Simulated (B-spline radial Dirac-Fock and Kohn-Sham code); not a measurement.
# Fr³⁰⁺: scattering cross sections and density moments

System: Fr³⁰⁺ in the configuration [Kr] 4d10 4f11.

The run's input, task.json:

```json
{"items": [{
  "Z": 87,
  "q": 30,
  "cfg": [[1, 0, 2], [2, 0, 2], [2, 1, 6], [3, 0, 2], [3, 1, 6], [3, 2, 10], [4, 0, 2], [4, 1, 6], [4, 2, 10], [4, 3, 11]],
  "A": 223,
  "rrms": 5.6951,
  "do": ["scatter"],
  "s": [0.0, 0.06, 0.07, 0.09, 0.11, 0.13, 0.15, 0.18, 0.22, 0.27, 0.32, 0.39, 0.47, 0.57, 0.68, 0.82, 0.99, 1.2, 1.44, 1.74, 2.09, 2.52, 3.04],
  "pz": [0, 0.1, 0.2, 0.3, 0.4, 0.5, 0.6, 0.8, 1.0, 1.2, 1.4, 1.6, 1.8, 2.0, 2.5, 3.0, 4.0, 5.0, 7.0, 10.0, 15.0, 20.0, 30.0, 40.0, 60.0, 100.0],
  "hv_scatter": [1000, 2000, 5000, 8047.8, 20000, 200000, 500000, 1000000]
}]}
```

Run with: `python xray_run.py task.json out`

The computed values come from a radial atomic solver: Dirac-Fock orbitals of the configuration average with a finite nucleus.

| Property | Result |
| --- | --- |
| Sum of ⟨r⟩ | 13.87 bohr |
| Sum of ⟨r²⟩ | 4.984 bohr² |
| Sum of ⟨1/r⟩ | 677.89 per bohr |
| Langevin diamagnetic susceptibility | -3.95 × 10⁻⁶ cm³/mol |
| Lamb shielding (α²/3)Σ⟨1/r⟩ | 12030 ppm |

Coherent scattering is the Thomson cross section weighted by f₀², without anomalous dispersion; incoherent scattering is Klein-Nishina weighted by S. The Lamb formula is the non-relativistic shielding expression. Electron correlation is left out. A dash stands where the photon energy is too low for the impulse approximation behind that column.

| hν (keV) | coherent (b) | incoherent (b) | incoherent per electron (b) |
| --- | --- | --- | --- |
| 1 | 2152 | – | – |
| 2 | 2126 | – | – |
| 5 | 1954 | – | – |
| 8.0478 | 1690 | – | – |
| 20 | 799.1 | 9.729 | 0.171 |
| 200 | 23.97 | 20.48 | 0.359 |
| 500 | 4.448 | 15.83 | 0.278 |
| 1000 | 1.172 | 11.84 | 0.208 |

Incoherent scattering overtakes coherent scattering between 200 and 500 keV.
